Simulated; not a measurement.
Total energies of trans-PtH(phosphinine)2Cl (C10H11ClP2Pt) from the program at PBE0-D4/def2-SVP, gas phase (1 Eh = 27.2114 eV = 2625.5 kJ/mol). The reference geometry is relaxed at PBE-D4/def2-SVP.

```
atom    x (Å)    y (Å)    z (Å)
 Pt1   0.0103  -0.0169   0.0040
  H2   0.7467  -1.3834   0.3200
  P3   0.0076  -0.5768  -2.1882
  C4  -0.6707   0.3715  -3.4676
  C5  -0.6312  -0.0469  -4.8016
  C6  -0.0475  -1.2542  -5.2296
  C7   0.5595  -2.1699  -4.3518
  C8   0.6491  -1.9843  -2.9658
  H9  -1.1341   1.3245  -3.1644
 H10  -1.0850   0.6104  -5.5624
 H11  -0.0667  -1.4936  -6.3036
 H12   0.9918  -3.0907  -4.7776
 H13   1.1380  -2.7414  -2.3332
Cl14  -1.1253   2.0875  -0.4832
 P15   0.0539   0.4665   2.2139
 C16  -0.5883   1.8985   2.9438
 C17  -0.5214   2.1212   4.3229
 C18   0.0621   1.2234   5.2367
 C19   0.6419   0.0013   4.8523
 C20   0.7022  -0.4544   3.5287
 H21  -1.0521   2.6218   2.2534
 H22  -0.9525   3.0574   4.7159
 H23   0.0651   1.4903   6.3044
 H24   1.0759  -0.6389   5.6385
 H25   1.1708  -1.4228   3.2944
```

```tsv
state	geometry	energy (Eh)
charge 0 singlet	reference	-1648.54440
charge 1 doublet	reference	-1648.24769
charge -1 doublet	reference	-1648.58468
charge 0 triplet	relaxed at PBE-D4/def2-SVP	-1648.46126
free Pt atom (triplet)	–	-119.25025
free H atom (doublet)	–	-0.50029
free P atom (quartet)	–	-341.02153
free C atom (triplet)	–	-37.76066
free Cl atom (doublet)	–	-459.83853
```

In the def2 sets Pt takes a core potential; there is no spin–orbit coupling.

Problem. Work out the vertical ionisation energy to the doublet.

Solution. E(charge 1 doublet) − E(charge 0 singlet) = -1648.24769 − (-1648.54440) = 0.29671 Eh = 8.07 eV. For comparison, −ε of the highest occupied level is 6.38 eV at this level, 1.69 eV less.

Problem. Work out the vertical electron affinity, to the doublet.

Solution. E(charge 0 singlet) − E(charge -1 doublet) = -1648.54440 − (-1648.58468) = 0.04028 Eh = 1.10 eV. The basis lacks diffuse functions, which makes affinities too small.

Problem. Give the fundamental gap IE − EA, the Mulliken electronegativity (IE + EA)/2 and the hardness (IE − EA)/2.

Solution. From the values in Eh: IE − EA = 0.29671 − 0.04028 = 0.25643 Eh = 6.98 eV; (IE + EA)/2 = 4.58 eV; (IE − EA)/2 = 3.49 eV. The HOMO–LUMO gap of the same run is 4.07 eV, 2.91 eV smaller than the fundamental gap.

Problem. Which of the charge 0 states is lowest, and how far above it are the others?

Solution. The singlet. triplet: -1648.46126 − (-1648.54440) = 0.08314 Eh = 218.3 kJ/mol.

Problem. What is the binding energy per atom against free atoms?

Solution. Atoms: 1 × (-119.25025) + 11 × (-0.50029) + 2 × (-341.02153) + 10 × (-37.76066) + 1 × (-459.83853) = -1644.24163 Eh. Binding: -1644.24163 − (-1648.54440) = 4.30277 Eh = 117.08 eV, or 4.68 eV for each of 25 atoms (no zero-point energy, no counterpoise term).

The restricted singlet is unstable towards broken spin symmetry in Hartree–Fock (as tested in another run); at PBE0-D4/def2-SVP this wasn't settled. At PBE0-D4/def2-SVP the highest occupied level of the charge -1 doublet lies above zero (up to 0.21 eV). By energy differences its removal costs 1.10 eV (vertical, to the charge 0 singlet, at PBE0-D4/def2-SVP); self-interaction error and the lack of diffuse functions both raise the level.

Time and hardware: 4 timed runs behind this (PBE0-D4/def2-SVP single point; inputs of 25 atoms) took 20 to 99 s of wall time each, on 6 threads of AMD EPYC. Launch command: `dft run in.yaml --threads 6 --pin off --events-out ev --progress --plain --max-ram 7833MiB`. The hosts were shared with other jobs. The program was a development build.
